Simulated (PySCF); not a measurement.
A geometry optimisation on trans-Pd(CN)2(CNMe)2 (`C[N+]#[C-]->[Pd]([C]#N)([C]#N)<-[C-]#[N+]C`).

Computed with PBE0-D3(BJ)/def2-SVP geometry optimisation, gas phase, def2 core potentials past Kr (PySCF 2.14.0). Start geometry: GFN2-xTB. A driver script takes a list of jobs; this job's settings line and coordinates (Å) are shown.

Input:
```
{"job": {"xc": "PBE0", "basis": "def2-SVP", "d3": "d3bj", "grid": 1, "maxiter": 30, "shake": 0.03, "kind": "geom"}, "charge": 0, "multiplicity": 1}
Pd     0.056320    -0.077030     0.014100
C      1.987670    -0.014490    -0.019280
N      3.094410    -0.012240    -0.050440
C      0.096160     1.910570    -0.006830
N     -0.013970     3.045500    -0.027930
C     -0.016940     4.469740    -0.007370
H     -0.067070     4.810720     1.026230
H     -0.804140     4.832570    -0.604120
H      0.923630     4.833210    -0.375380
C     -2.022500    -0.004190     0.038470
N     -3.191250    -0.003540     0.028170
C      0.016120    -1.901680     0.017910
N     -0.082120    -3.035200    -0.028090
C     -0.038080    -4.447270     0.026230
H     -0.056510    -4.849460    -1.022210
H     -0.850690    -4.780210     0.589200
H      0.940430    -4.777590     0.461580
```

Output:
```
step   0  E = -578.19932837  max force = 0.161652
step   1  E = -578.22146848  max force = 0.023365
step   2  E = -578.22386212  max force = 0.012113
step   3  E = -578.22516782  max force = 0.007017
step   4  E = -578.22537429  max force = 0.002533
step   5  E = -578.22551319  max force = 0.002123
step   6  E = -578.22556828  max force = 0.002056
step   7  E = -578.22558070  max force = 0.000667
step   8  E = -578.22558197  max force = 0.000091
optimisation converged
```

Energies in Eh; «max force» is the largest Cartesian gradient component in Eh/bohr.

Give the first gradient maximum in eV/Å.

With 1 Eh/bohr = 51.422 eV/Å, 8.312 eV/Å.

Summary of the converged run: final energy -578.22558 Eh after 8 steps; dipole 0.04 D.

Where do the atoms end?

0.079 Å rms from the input after alignment:
```
atom  x, y, z in Å
Pd1   -0.0096    0.0002    0.0060
C2     1.9870   -0.0063   -0.0227
N3     3.1505   -0.0116   -0.0401
C4    -0.0014    1.9555    0.0040
N5     0.0077    3.1144    0.0008
C6     0.0202    4.5208   -0.0057
H7    -0.0905    4.8937    1.0222
H8    -0.8129    4.8944   -0.6175
H9     0.9719    4.8800   -0.4215
C10   -2.0061    0.0065    0.0339
N11   -3.1696    0.0108    0.0498
C12   -0.0138   -1.9555    0.0066
N13   -0.0141   -3.1144    0.0079
C14   -0.0122   -4.5209    0.0102
H15   -0.0819   -4.8895   -1.0228
H16   -0.8727   -4.8905    0.5852
H17    0.9189   -4.8882    0.4639
```

The run took 2.3 min wall on AMD EPYC 9R45, one thread (shared host), and the process peaked at 0.95 GiB of memory.
Labels such as C1 count atoms from 1, the log's own numbers from 0.
